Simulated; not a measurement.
Consider the cleavage of the B–Si bond: `C[SiH](O)BO` + `C=CS` → `C=CSBO` + `C[SiH2]O`.

Calculated with an electronic-structure code (gas phase, PBE0-D4/def2-TZVP geometries, no zero-point term in ΔE). CCSD(T)/CBS adds triple-zeta CCSD(T) − MP2 to the extrapolated MP2 energy (def2 sets, frozen cores). This one scheme is used for every species. Functionals use def2-TZVPP. B3LYP here is the variant with VWN-RPA as its local correlation; programs differ in this. Each species was taken in one conformer, which may not be the lowest.

```csv
level,ΔE (kJ/mol),difference from CCSD(T)/CBS
r2SCAN-D4,-104.2,-2.0
PBE0-D4,-99.7,2.5
B3LYP-D4,-101.5,0.7
ωB97X-V,-98.5,3.7
B2PLYP,-103.9,-1.7
r2SCAN,-104.0,-1.8
PBE0,-98.7,3.5
B3LYP,-99.3,2.9
SCS-MP2/def2-TZVPP,-105.8,-3.6
CCSD/def2-TZVPP,-99.5,2.7
CCSD(T)/def2-TZVPP,-101.5,0.7
HF/def2-QZVPP,-102.3,-0.1
MP2/def2-QZVPP,-110.9,-8.7
SCS-MP2/def2-QZVPP,-106.2,-4.0
HF/CBS(def2),-102.3,-0.1
CCSD/CBS(def2),-100.1,2.1
CCSD(T)/CBS,-102.2,0
```

Largest T1 diagnostic among the species: 0.014.

CCSD(T)/CBS has its own doubt, a few kJ/mol and more with outer-core shells, so smaller differences from it don't rank the levels.

Wall times of runs on species here: CCSD(T)/def2-QZVPP single point (2 runs), 12 s to 5.6 min each. They ran on 2 to 4 threads of Intel Xeon Platinum 8488C (where recorded), plus one NVIDIA H100 GPU for one of the runs. Some shared hosts and GPUs; development build.
